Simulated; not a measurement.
The berkelium ion Bk29+, configuration [Xe] 4f14 (the NIST ground configuration). Method: non-relativistic Kohn-Sham, PBE, spin-polarised, spherical densities, point nucleus; relativity is left out, which matters for an element this heavy; computed with a radial shooting solver on a logarithmic mesh with Libxc functionals.

Normalised radial functions P(r) = r R(r), r in bohr:

```
   r/bohr * 5s (the largest magnitude, 1.56, reaches the edge; | marks zero)
 0.001133                             | *
 0.001475                             | *
 0.001921                             |  *
 0.002501                             |  *
 0.003256                             |   *
 0.004207                             |   *
 0.005477                             |    *
 0.007132                             |    *
 0.009287                             |    *
  0.01209                             |   *
  0.01562                             | *
  0.02034                             *
  0.02649                         *   |
  0.03449                      *      |
  0.04455                     *       |
  0.05801                       *     |
  0.07554                             |*
  0.09836                             |        *
   0.1281                             |           *
   0.1654                             |   *
   0.2154                   *         |
   0.2805            *                |
   0.3653                        *    |
   0.4756                             |               *
   0.6144                             |                          *
      0.8                             |                    *
    1.042                             |       *
    1.356                             | *
    1.766                             *
```

5s: eigenvalue -984.09 eV, 4 radial nodes at r = 0.0197, 0.0729, 0.179, 0.391 bohr, <r> = 0.639 bohr, 90 % of the charge inside 0.886 bohr.

Cost: the run behind this took 0.2 s on one thread (processor not recorded).
